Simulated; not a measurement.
Results of a calculation; reference values are marked as such.
Correlation energies from several functionals, in hartree. Species: Ac2+ [Rn] 7s1; Si4+ [Ne]. Code: a radial shooting solver on a logarithmic mesh with Libxc functionals. Model: non-relativistic Kohn-Sham, LDA (Slater exchange, Perdew-Wang correlation), spin-polarised, spherical densities, point nucleus. Every spin shell is full or empty, so the densities are truly spherical. Functionals are evaluated on that one density, not self-consistently.

| functional | Ac2+ | Si4+ |
|---|---|---|
| PW92 | -9.2126 | -0.87642 |
| VWN5 | -9.2490 | -0.88095 |
| PZ | -9.2236 | -0.87376 |
| Wigner | -4.6898 | -0.53529 |
| Chachiyo | -9.1164 | -0.86163 |
| PBE | -5.4370 | -0.38940 |
| P86 | -6.1146 | -0.44357 |
| AM05 | -8.6953 | -0.79129 |
| OP (B88) | -4.6692 | -0.43394 |
| TPSS | -5.4325 | -0.39279 |
| revTPSS | -5.4764 | -0.40162 |
| r2SCAN | -5.4988 | -0.38206 |
| B95 | -6.7952 | -0.46932 |

Run times: of two timed runs behind this, the shorter took 0.1 s of wall time and the longer 0.33 s, on one thread (processor not recorded).
